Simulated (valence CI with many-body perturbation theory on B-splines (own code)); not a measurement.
**Ladder of approximations for Cf²⁷⁺**

Calculated by configuration interaction combined with many-body perturbation theory (CI+MBPT): three valence electrons over a frozen Dirac-Fock core [Xe] 4f14, a basis of 9 s, 9 p, 10 d, 8 f, 5 g, 3 h, 1 i functions for each j, with the one-electron correlation potential Σ1, the two-electron term Σ2, the three-electron term Σ3, Breit, model QED; selected CI, second order for the rest (own B-spline code, finite nucleus).

The last digits are not significant, and no measured levels were compared; by estimate large intervals hold to a few tenths of a per cent, small ones and those within an open d or f shell to about a per cent. Only levels of the ground parity were solved; by the run's estimate the other parity begins above the list, which can be wrong where configurations are misplaced.

Each rung adds one term. CI alone is the Dirac-Coulomb CI over the frozen core; QED comes last and gives the full result, which names the levels. Energies are above (5d3/2^3) J=3/2 on the same rung, in cm⁻¹.

Levels are named by their leading jj configuration (3d3/2^4 stands for four electrons in 3d with j = 3/2), which in mixed levels can hold well under half, so a name can repeat and another be missing. Letters in brackets count levels of one name in rising energy.

| Level | CI alone | + Σ1 | + Σ2 | + Σ3 | + Breit | Full |
| --- | --- | --- | --- | --- | --- | --- |
| (5d3/2^2 5d5/2) J=5/2 [a] | 117187 | 118611 | 119014 | 119100 | 117068 | 117391 |
| (5d3/2^2 5d5/2) J=3/2 | 128772 | 130179 | 130166 | 130396 | 128445 | 128763 |
| (5d3/2^2 5d5/2) J=7/2 | 139707 | 141179 | 140365 | 140286 | 138083 | 138412 |
| (5d3/2^2 5d5/2) J=9/2 | 141224 | 142676 | 141150 | 141176 | 138935 | 139258 |
| (5d3/2^2 5d5/2) J=1/2 | 139800 | 141223 | 141003 | 141204 | 139207 | 139528 |
| (5d3/2^2 5d5/2) J=5/2 [b] | 185749 | 187259 | 186118 | 185848 | 183760 | 184099 |
| (5d3/2 5d5/2^2) J=7/2 [a] | 253143 | 255983 | 256720 | 256758 | 252702 | 253346 |
| (5d3/2 5d5/2^2) J=9/2 | 264038 | 266923 | 266794 | 266894 | 262668 | 263318 |
| (5d3/2 5d5/2^2) J=3/2 [a] | 270724 | 273574 | 274833 | 274741 | 270782 | 271429 |
| (5d3/2 5d5/2^2) J=1/2 | 276505 | 279366 | 280352 | 280510 | 276508 | 277157 |
| (5d3/2 5d5/2^2) J=5/2 [a] | 280798 | 283610 | 283136 | 282844 | 278905 | 279542 |
| (5d3/2 5d5/2^2) J=11/2 | 285203 | 288107 | 286321 | 286319 | 281986 | 282636 |
| (5d3/2 5d5/2^2) J=5/2 [b] | 298444 | 301356 | 300930 | 300591 | 296490 | 297145 |
| (5d3/2 5d5/2^2) J=7/2 [b] | 301047 | 303923 | 302528 | 302273 | 298148 | 298794 |
| (5d3/2 5d5/2^2) J=3/2 [b] | 336794 | 339730 | 340818 | 340346 | 336346 | 337006 |
| (5d5/2^3) J=9/2 | 398501 | 402797 | 403906 | 403845 | 397686 | 398660 |
| (5d5/2^3) J=3/2 | 423762 | 428020 | 429220 | 428941 | 422996 | 423964 |
| (5d5/2^3) J=5/2 | 443767 | 448023 | 450420 | 449880 | 443962 | 444929 |

Problem. How does the ionisation energy move along the ladder, and which term matters most?

Solution. CI alone 776.34, + Σ1 778.75, + Σ2 779.93, + Σ3 779.94, + Breit 779.38, + QED 779.46 eV. The largest step is Σ1, 2.40 eV. NIST lists 778 ± 4 eV (theoretical).

Time and hardware: the calculation behind this took 76 s of wall time on one thread of Arm Neoverse V1. The host was shared, so the time is rough.
